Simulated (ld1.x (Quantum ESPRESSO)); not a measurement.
# Configuration tests for Au (Z = 79) (ultrasoft)

gold, ultrasoft, made with ld1.x (Quantum ESPRESSO) 7.5 (LDA (PZ), scalar-relativistic). Core [Kr] 4d10 4f14, reference 5s2 5p6 5d10 6s0.75 6p0.25. Waves: 5s (bound): rcut 1.50, rcutus 1.80 bohr; 6s (bound): rcut 1.50, rcutus 1.80 bohr; 5p (bound): rcut 1.40, rcutus 1.65 bohr; 6p (bound): rcut 1.40, rcutus 1.65 bohr; 5d (bound): rcut 1.10, rcutus 1.45 bohr; 5d channel at 3.4 Ry: rcut 1.10, rcutus 1.45 bohr. Local part: all-electron potential smoothed inside 1.50 bohr (lloc = -1). Core correction: none. Augmentation charge: PSQ, inside the norm-conserving radii.

Energies are relative to the spin-unpolarised reference configuration 5s2 5p6 5d10 6s0.75 6p0.25; without spin polarisation the order of configurations can differ from experiment. Spin-polarised rows fill each open shell by Hund’s rule, majority spin first.

Its overlap operator is not positive definite in a basis up to 400 Ry (lowest eigenvalue p -0.06), so the file is unfit for use: the generalised eigenproblem breaks down once the basis is large enough, and its test numbers describe a broken file.

| valence configuration | charge | ΔE all-electron (eV) | error AE − PS (meV) |
| --- | --- | --- | --- |
| 5s2 5p6 5d10 6s1 6p0 | 0 | -1.307 | +0.1 |
| 5s2 5p6 5d10 6s0 6p0 | +1 | 8.467 | -4.2 |
| 5s2 5p6 5d9 6s0 6p0 | +2 | 29.968 | -6.1 |
| 5s2 5p6 5d10 6s0.5 6p0 | +0.5 | 2.640 | -1.0 |
| 5s2 5p6 5d9 6s1 6p0 | +1 | 11.067 | -1.2 |
| 5s2 5p6 5d7 6s0 6p0 | +4 | 112.134 | -13 |
| 5s2 5p6 5d10 6s0 6p1 | 0 | 4.091 | -5.0 |
| 5s2 5p6 5d10 6s0.75 6p0.25 (spin-polarised) | 0 | -0.118 | +0.9 |
| 5s2 5p6 5d10 6s1 6p0 (spin-polarised) | 0 | -1.441 | +2.6 |

Levels in the configuration 5s2 5p6 5d10 6s1 6p0 (spin-polarised):

```csv
level,all-electron (eV),pseudo (eV)
5s up,-108.763,-108.765
5p up,-60.057,-60.054
5d up,-7.209,-7.210
6s up,-6.326,-6.329
5s down,-108.741,-108.698
5p down,-60.012,-59.997
5d down,-6.970,-6.968
```

The ghost test of this file was not conclusive.

Time and hardware: the calculation behind this needed 2.7 s (wall time) on one thread (processor not recorded).
